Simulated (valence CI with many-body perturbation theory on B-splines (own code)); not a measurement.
# Level structure of Hs59+

Calculated by valence CI with perturbative core correlation (CI+MBPT): three valence electrons over a frozen Dirac-Fock core [Kr] 4d10, a basis of 7 s, 7 p, 7 d, 7 f, 4 g, 2 h functions for each j, with the one-electron correlation potential Σ1, the two-electron term Σ2, the three-electron term Σ3, Breit, model QED; selected CI, second order for the rest, scaled by the run's own slope (own B-spline code, finite nucleus).

No measured spectrum was set against this ion. As an estimate, large intervals hold to a few tenths of a per cent, small ones and those within an open d or f shell to about a per cent. The list stops below the first excitations out of the core. Only levels of the ground parity were solved; by the run's estimate the other parity begins above the list, which can be wrong where configurations are misplaced. The start configuration was taken from a lighter ion of the sequence.

Levels 1 to 41 of 41, with energies above the lowest level, (4f5/2^3) J=9/2. "Leading %" is the weight of the configuration and term that name the level; weights of strongly mixed levels are sums over their largest components and can fall short. In the jj column 3d3/2^4 stands for four electrons in 3d with j = 3/2. Lifetimes count E1, E2, E3, M1 and M2 decay at the calculated energies, and are blank where another channel may lead or the interval is too uncertain; long ones can be off by a factor of two.

```tsv
No.	Configuration	Term	J	E (cm⁻¹)	Leading %	Lifetime	g	Leading jj
1	4f³	⁴I°	9/2	0	55		0.819	4f5/2^3 (99 %)
2	4f³	²D°	3/2	77353	45		0.812	4f5/2^3 (99 %)
3	4f³	²F°	5/2	128240	39	23.1 ms	0.812	4f5/2^3 (98 %)
4	4f³	⁴I°	11/2	277110	85	1.67 μs	0.975	4f5/2^2 4f7/2 (99 %)
5	4f³	²G°	9/2	315870	35	2.83 μs	0.985	4f5/2^2 4f7/2 (99 %)
6	4f³	²K°	13/2	345210	60	269 μs	0.989	4f5/2^2 4f7/2 (97 %)
7	4f³	⁴F°	5/2	346690	63	2.98 μs	0.999	4f5/2^2 4f7/2 (99 %)
8	4f³	⁴S°	3/2	349710	34	3.17 μs	1.236	4f5/2^2 4f7/2 (99 %)
9	4f³	²G°	7/2	350120	54	10.3 μs	0.980	4f5/2^2 4f7/2 (100 %)
10	4f³	²L°	15/2	380050	52	3.49 ms	1.004	4f5/2^2 4f7/2 (98 %)
11	4f³	⁴G°	7/2	387100	56	2.44 μs	1.062	4f5/2^2 4f7/2 (98 %)
12	4f³	⁴D°	5/2	407460	38	2.60 μs	1.073	4f5/2^2 4f7/2 (99 %)
13	4f³	⁴D°	1/2	407870	66	3.68 μs	0.214	4f5/2^2 4f7/2 (100 %)
14	4f³	⁴D°	3/2	408750	42	7.26 μs	1.032	4f5/2^2 4f7/2 (98 %)
15	4f³	²I°	11/2	410800	45	57.8 μs	1.027	4f5/2^2 4f7/2 (99 %)
16	4f³	²H°	9/2	442450	39	97.2 μs	1.049	4f5/2^2 4f7/2 (95 %)
17	4f³	²F°	7/2	562190	41	13.3 μs	1.186	4f5/2^2 4f7/2 (90 %)
18	4f³	⁴I°	13/2	583690	73	1.06 μs	1.054	4f5/2 4f7/2^2 (98 %)
19	4f³	²H°	9/2	624940	41	1.29 μs	1.066	4f5/2 4f7/2^2 (99 %)
20	4f³	⁴I°	15/2	635110	47		1.071	4f5/2 4f7/2^2 (94 %)
21	4f³	²H°	11/2	636590	64	2.25 μs	1.095	4f5/2 4f7/2^2 (98 %)
22	4f³	⁴F°	7/2	639260	51	1.42 μs	1.070	4f5/2 4f7/2^2 (99 %)
23	4f³	⁴S°	3/2	650370	42	1.38 μs	1.291	4f5/2 4f7/2^2 (99 %)
24	4f³	²D°	5/2	673940	66	2.21 μs	1.164	4f5/2 4f7/2^2 (99 %)
25	4f³	⁴G°	9/2	674750	52	1.46 μs	1.108	4f5/2 4f7/2^2 (98 %)
26	4f³	²P°	1/2	693560	66	2.22 μs	0.428	4f5/2 4f7/2^2 (100 %)
27	4f³	²I°	11/2	694730	39		1.074	4f5/2 4f7/2^2 (99 %)
28	4f³	²I°	13/2	699060	84	3.92 μs	1.045	4f5/2 4f7/2^2 (100 %)
29	4f³	²L°	17/2	707740	100	4.29 μs	1.049	4f5/2 4f7/2^2 (100 %)
30	4f³	²D°	3/2	716100	45	1.24 μs	0.996	4f5/2 4f7/2^2 (99 %)
31	4f³	²F°	5/2	729320	47	1.03 μs	0.964	4f5/2 4f7/2^2 (99 %)
32	4f³	⁴D°	7/2	746700	42	1.91 μs	1.200	4f5/2 4f7/2^2 (91 %)
33	4f³	²G°	9/2	775560	71		1.056	4f5/2 4f7/2^2 (96 %)
34	4f³	²G°	7/2	803910	45	3.08 μs	1.036	4f5/2 4f7/2^2 (96 %)
35	4f³	²F°	5/2	894680	65	1.94 μs	0.960	4f5/2 4f7/2^2 (88 %)
36	4f³	²K°	15/2	909590	47	1.06 μs	1.104	4f7/2^3 (97 %)
37	4f³	²G°	9/2	946090	50	1.03 μs	1.120	4f7/2^3 (98 %)
38	4f³	²H°	11/2	972770	50	1.02 μs	1.122	4f7/2^3 (98 %)
39	4f³	²D°	3/2	978200	43	995 ns	1.108	4f7/2^3 (99 %)
40	4f³	²F°	5/2	1064300	47	1.01 μs	1.043	4f7/2^3 (88 %)
41	4f³	²F°	7/2	1103800	61	777 ns	1.113	4f7/2^3 (95 %)
```

The ionisation energy to 4f² ³H4 of the next ion comes out as 3683 eV. All 41 levels together are meant to be complete up to 2531800 cm⁻¹.

The run behind this took 55 s of wall time on one thread of Intel Xeon at 2.3 GHz. The host was shared with other jobs.
